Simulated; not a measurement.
Species: Se. Configuration: [Ar] 3d10 4s2 4p4.

Method: scalar-relativistic Kohn-Sham, AM05, spin-unpolarised, spherical densities, point nucleus; computed with a radial shooting solver on a logarithmic mesh with Libxc functionals.

Energy parts (Ry):
| part | energy |
|---|---|
| total | -4853.91622 |
| kinetic | 4951.70629 |
| electron-nucleus | -11708.20210 |
| Hartree | 2072.08862 |
| exchange-correlation | -169.50903 |

Orbitals (lengths in bohr, moments of r in powers of bohr; r(90%) holds 90 % of the orbital's charge):
| orbital | occ. | eigenvalue (Ry) | <r^2> | r(90%) | <r> |
|---|---|---|---|---|---|
| 1s | 2 | -917.6446 | 0.002622 | 0.0789 | 0.04413 |
| 2s | 2 | -117.9545 | 0.04539 | 0.303 | 0.1962 |
| 2p | 6 | -103.8116 | 0.03592 | 0.280 | 0.1713 |
| 3s | 2 | -15.63838 | 0.3806 | 0.857 | 0.5749 |
| 3p | 6 | -11.21735 | 0.4088 | 0.904 | 0.5902 |
| 3d | 10 | -3.90744 | 0.4980 | 1.05 | 0.6306 |
| 4s | 2 | -1.26782 | 3.705 | 2.69 | 1.795 |
| 4p | 4 | -0.47586 | 6.236 | 3.57 | 2.296 |

The highest occupied level is 4p at -6.474 eV. Summed over all electrons, <r^2> = 40.86 bohr^2, which gives a Langevin (diamagnetic) susceptibility term of -32.4 x 10^-6 cm^3/mol. For comparison, the ionisation energy in NIST's Atomic Spectra Database is 9.752 eV (measured). In exact Kohn-Sham theory the highest level is minus the ionisation energy, but local and semilocal functionals leave it too shallow, through self-interaction and a potential that decays too fast; potentials with the right tail come closer. The density falls to 0.001 e/bohr^3 at r = 4.27 bohr.

Beside tabulated values, note that spin-unpolarised runs miss the spin-polarisation part of the exchange energy of open shells.

Time and hardware: the calculation behind this took 0.12 s of wall time on one thread (processor not recorded).
